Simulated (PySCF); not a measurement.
Identify the unknown among the candidates.

All candidates are C11H10.

* 1H NMR: chemical shifts (computed TMS as zero) by class: 7.54 (2 H), 7.20 (2 H), 7.15 (2 H), 3.70 (2 H), 2.45 (1 H), 2.30 (1 H) ppm [GIAO PBE0/pcSseg-1]
* 13C NMR: chemical shifts (computed TMS as zero) by class: 158.9 (2 C), 153.4 (2 C), 129.4 (2 C), 127.0 (2 C), 75.5 (1 C), 54.0 (2 C) ppm [GIAO PBE0/pcSseg-1]
* Rotational structure: rotational constants A, B, C: 2.542, 1.066, 0.910 GHz [GFN2-xTB]
* Dipole: 0.59 D [PBE0/pcSseg-1]

Gas-phase values; electronic properties from PySCF, density fitting. Levels stand in brackets. Geometry: GFN2-xTB; no solvent, vibrations or thermal averaging. NMR values are class means; diastereotopic atoms form classes of their own.

Question: Which candidate is it?
A. `C1=C[C@H]2C[C@@H]1c1ccccc12`
B. `C=C1C=Cc2ccc(C)cc21`
C. `C=C(C#CC)c1ccccc1`
D. `C=C(C)C#Cc1ccccc1`
E. `C#Cc1ccccc1C(=C)C`

Answer: A. It is `C1=C[C@H]2C[C@@H]1c1ccccc12`. Numbering: `[CH:1]1=[CH:2][C@H:3]2[CH2:4][C@@H:5]1[c:6]1[cH:7][cH:8][cH:9][cH:10][c:11]12`. Its formula, C11H10, gives 7 degrees of unsaturation: 3 rings and 4 π bonds in the structure found (Kekulé form). 11 carbons fall into 6 classes; from least to most shielded: substituted aromatic carbon [C6/C11] (158.9 ppm, 2 C), alkene CH carbon [C1/C2] (153.4 ppm, 2 C), aromatic CH carbon [C8/C9] (129.4 ppm, 2 C), aromatic CH carbon [C7/C10] (127.0 ppm, 2 C), ring CH2 carbon [C4] (75.5 ppm), sp3 carbon at a ring junction [C3/C5] (54.0 ppm, 2 C). Hydrogen classes from least to most shielded: 2 H on 2 aromatic CH carbons, C7/C10 (7.54 ppm), 2 H on 2 aromatic CH carbons, C8/C9 (7.20 ppm), 2 H on 2 alkene CH carbons, C1/C2 (7.15 ppm), 2 H on 2 like atoms (sp3 carbon at a ring junction), C3/C5 (3.70 ppm), 1 H on a ring CH2 carbon, C4 (2.45 ppm), 1 H on a ring CH2 carbon, C4 (2.30 ppm). The optimised geometry has point group Cs and is an asymmetric top.

The others, at the same levels:
- `C=C(C)C#Cc1ccccc1` fails: it has 9 carbon classes against 6; its computed 13C shifts are 138.8 (2 C), 134.9 (1 C), 133.8 (2 C), 133.5 (1 C), 129.9 (1 C), 128.2 (1 C), 100.5 (1 C), 100.3 (1 C), 26.9 (1 C) ppm, 1H shifts are 7.80 (2 H), 7.63 (2 H), 7.56 (1 H), 5.76 (1 H), 5.69 (1 H), 2.11 (3 H) ppm and rotational constant A is 3.570 GHz (against 2.542 GHz).
- `C#Cc1ccccc1C(=C)C` fails: it has 11 carbon classes against 6; its computed 13C shifts are 158.4 (1 C), 155.4 (1 C), 140.8 (1 C), 134.7 (1 C), 134.3 (1 C), 132.4 (1 C), 123.8 (1 C), 121.7 (1 C), 92.6 (1 C), 88.4 (1 C), 26.2 (1 C) ppm, 1H shifts are 7.91 (1 H), 7.60 (1 H), 7.55 (1 H), 7.50 (1 H), 5.47 (1 H), 5.15 (1 H), 3.03 (1 H), 2.48 (3 H) ppm and rotational constant A is 1.529 GHz (against 2.542 GHz).
- `C=C(C#CC)c1ccccc1` fails: it has 9 carbon classes against 6; its computed 13C shifts are 145.0 (1 C), 139.9 (1 C), 133.7 (1 C), 133.6 (2 C), 132.6 (2 C), 127.9 (1 C), 97.6 (1 C), 86.9 (1 C), 5.8 (1 C) ppm, 1H shifts are 7.89 (2 H), 7.62 (2 H), 7.57 (1 H), 6.01 (1 H), 5.94 (1 H), 2.27 (3 H) ppm and rotational constant A is 2.174 GHz (against 2.542 GHz).
- `C=C1C=Cc2ccc(C)cc21` fails: it has 11 carbon classes against 6; its computed 13C shifts are 155.4 (1 C), 146.6 (1 C), 141.6 (1 C), 141.0 (1 C), 140.2 (1 C), 135.4 (1 C), 133.9 (1 C), 126.0 (1 C), 125.9 (1 C), 121.7 (1 C), 24.4 (1 C) ppm, 1H shifts are 7.72 (1 H), 7.43 (1 H), 7.36 (1 H), 7.03 (1 H), 6.54 (1 H), 6.44 (1 H), 6.04 (1 H), 2.52 (3 H) ppm and rotational constant A is 2.252 GHz (against 2.542 GHz).

Each candidate is one conformer, not necessarily the lowest. Dipoles, sizes and rotational constants follow the conformer. The torsions of the flexible species, by atom-mapped SMILES:
- `[CH:1]#[C:2][c:3]1[cH:4][cH:5][cH:6][cH:7][c:8]1[C:9](=[CH2:10])[CH3:11]`: C7–C8–C9–C10 -61°
- `[CH2:1]=[C:2]([C:3]#[C:4][CH3:5])[c:6]1[cH:7][cH:8][cH:9][cH:10][cH:11]1`: C1–C2–C6–C7 -148°

The conformers of `C1=C[C@H]2C[C@@H]1c1ccccc12` aren't listed.

Cost: 5 timed runs behind this (PBE0/pcSseg-1 NMR shielding; inputs of 21 atoms) took 36 to 68 s of wall time each (median 54 s), on one thread of Arm Neoverse V1 or Intel Xeon 6975P-C (where recorded). Some hosts were shared with other jobs, which can slow a run.
